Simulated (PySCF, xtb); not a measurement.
C4H11NSi, SMILES C[SiH2]N=C(C)C.

GFN2-xTB in xtb 6.7.1 at its own geometry gives an orbital gap of 2.97 eV and a dipole moment of 2.33 D.

Geometry optimised at B3LYP-D3(BJ)/def2-SVP. The geometry has at least one imaginary mode, so it is a saddle point at that level. This is a generated structure with no PubChem entry under its InChIKey; it may be hypothetical. Other conformers were not sampled.

**Question.** What does PySCF with PBE/def2-TZVP give? (Estimate from the structure and the level; the computed values follow.)

**Answer.** gap 3.76 eV (levels -5.27 and -1.51 eV), dipole 1.47 D.
